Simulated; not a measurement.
C₃H₇O₂, charge -1, singlet, geometry from GFN2-xTB (a state made from the parent by changing its charge) (a gas-phase anion, which may not be bound at this level); CASSCF(2,2)/6-31G.

Input for the program:
Input:
```yaml
crystal:
  periodic: [false, false, false]
  atoms:
    - {symbol: C, position_ang: [1.97628849, 0.38285063, 0.07202728]}
    - {symbol: O, position_ang: [1.18116538, -0.60116278, -0.51467359]}
    - {symbol: C, position_ang: [-0.19295571, -0.21510884, -0.66658142]}
    - {symbol: C, position_ang: [-1.03185240, 0.04360216, 0.63937641]}
    - {symbol: O, position_ang: [-2.29538481, 0.23835527, 0.39959092]}
    - {symbol: H, position_ang: [1.88960143, 1.34006245, -0.46507312]}
    - {symbol: H, position_ang: [1.71507082, 0.55678391, 1.12247202]}
    - {symbol: H, position_ang: [3.01058679, 0.03149033, 0.01405842]}
    - {symbol: H, position_ang: [-0.65575453, -1.04622271, -1.20329190]}
    - {symbol: H, position_ang: [-0.24720772, 0.68298554, -1.30235217]}
    - {symbol: H, position_ang: [-0.79532470, -0.85559656, 1.31586402]}
    - {symbol: H, position_ang: [-0.51209874, 0.92489343, 1.17005063]}
basis:
  gaussian:
    orbitals: 6-31G
hamiltonian:
  xc: hf
total_charge: -1
magnetization: {spin_polarized: false}
correlation: {active_space: {window: {electrons: 2, orbitals: 2}}}
```

Question: What does the program print? Leave out banner, timings and long lists.

Answer: 
```
Functional definition: HF
755 factors; integrals over basis functions are off by at most 2.0e-4 eV
mean field evaluation 1: about -7267.2085 eV, gradient 3.7e1 eV
mean field evaluation 2: about -7267.2185 eV, gradient 3.7e1 eV
mean field evaluation 4: about -7270.6267 eV, gradient 3.6e0 eV
mean field evaluation 8: about -7270.6658 eV, gradient 2.6e-4 eV
mean field -7270.66582132 eV, -267.1920406992 hartree, gradient 5.7e-6 eV, S^2 0.000000; 0 other end points of the search recorded, 0 dependent functions left out
reference -7270.66582132 eV, -267.1920406992 hartree; 21, 21 occupied and 38, 38 virtual orbitals, 755 factors
state -7271.17137385 eV, -267.2106194119 hartree
2 active orbitals were swapped for others, from the solution at -7271.10293390 eV, -267.2081042903 hartree to that at -7271.17137385 eV, -267.2106194119 hartree; typed "places" are swapped only where nearly empty or full, and so, without "given_window_search", are "orbital_numbers", "shells" and a window whose orbitals a file names under [Active]
Total energy: -7271.17137385 eV, -267.2106194119 hartree
```
